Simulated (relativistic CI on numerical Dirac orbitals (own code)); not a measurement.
# Th⁴²⁺: sensitivity of the levels to the model

Base calculation: Dirac-Coulomb-Breit CI, separate exchange-only KLI orbitals for each configuration, a model potential for QED, unscaled Slater integrals.

CI space (outside the closed core [Ar] 3d10): 4s2 4p6 4d10 4f2, 4s2 4p6 4d9 4f3, 4s2 4p6 4d10 4f 5s, 4s2 4p5 4d10 4f3, 4s2 4p6 4d10 4f 5p, 4s2 4p6 4d10 5s2, 4s 4p6 4d10 4f3, 4s2 4p6 4d10 5s 5p, 4s2 4p6 4d10 4f 5d, 4s2 4p6 4d9 4f2 5s, 4s2 4p6 4d10 5p2, 4s2 4p6 4d10 5s 5d, 4s2 4p6 4d10 4f 5f, 4s2 4p6 4d9 4f2 5p, 4s2 4p6 4d10 5p 5d, 4s2 4p6 4d10 4f 5g, 4s2 4p6 4d10 4f 6s, 4s2 4p6 4d10 5d2, 4s2 4p6 4d10 4f 6p, 4s2 4p5 4d10 4f2 5s, 4s2 4p6 4d10 4f 6d, 4s2 4p6 4d10 4f 6f, 4s2 4p6 4d10 4f 7s, 4s 4p6 4d10 4f 5s2, 4s2 4p6 4d10 4f 7p, 4s 4p6 4d10 4f2 5s, 4s 4p6 4d10 4f 5p2, 4p6 4d10 4f4, 4p6 4d9 4f5, 4p5 4d10 4f5, 4p6 4d10 4f2 5s2, 4p6 4d9 4f3 5s2, 4p5 4d10 4f3 5s2, 4p6 4d10 4f 5s2 5p, 4p6 4d10 4f 5s2 5d. Double excitations out of closed p, d and f shells are left out; levels of such configurations are missing from the list, as are those of other unlisted configurations, and high levels can miss mixing partners. These lack a partner that the ground configuration has and come out too high: 4s2 4p6 4d9 4f2 5s, 4s2 4p6 4d9 4f2 5p, 4s2 4p5 4d10 4f2 5s.

The lowest level and the first level of each name with at least 55 % of one term (blank where a level has no safe partner in the second run):

| Level | Base (cm⁻¹) | Shift (cm⁻¹) |
| --- | --- | --- |
| 4s2 4p6 4d10 4f2 3H_4 | 0 | 0 |
| 4s2 4p6 4d10 4f2 3F_2 | 34154 | -2763 |
| 4s2 4p6 4d10 4f2 3H_5 | 99886 | +439 |
| 4s2 4p6 4d10 4f2 3F_3 | 120566 | -1395 |
| 4s2 4p6 4d10 4f2 3P_0 | 127439 | -11073 |
| 4s2 4p6 4d10 4f2 3H_6 | 157242 | -3461 |
| 4s2 4p6 4d10 4f2 3P_1 | 194613 | -8383 |
| 4s2 4p6 4d10 4f2 3F_4 | 226935 | -1611 |
| 4s2 4p6 4d10 4f2 1I_6 | 232335 | -4146 |
| 4s2 4p6 4d10 4f2 1S_0 | 387425 | -18406 |
| 4s2 4p6 4d9 4f3 5G°_2 | 2251900 | +12815 |
| 4s2 4p6 4d9 4f3 5D°_0 | 2329975 | +7326 |

At this charge energies of transitions that change n are usually good to better than 1 %, and those within a shell (Δn = 0) to a few per cent.

One thing was changed in a second run, which moved the levels as shown. Which?
A. configuration mixing switched off
B. valence Slater integrals scaled by 0.9
C. Breit term removed
D. QED terms removed
E. only the first 3 configurations

B. Valence Slater integrals scaled by 0.9. Scaling acts on the splittings between terms and on the mixing, and leaves the fine structure of pure LS terms nearly alone; in jj coupling it moves the levels of one term differently.

LS names give the leading component of a level, which can be under half, so a name can repeat, a term be missing and a line seem to break the LS rules.

Of two timed runs behind this, the shorter took 9.5 s of wall time and the longer 9.7 s, on one thread of Intel Xeon Platinum 8375C (Ice Lake). The hosts were shared with other jobs.
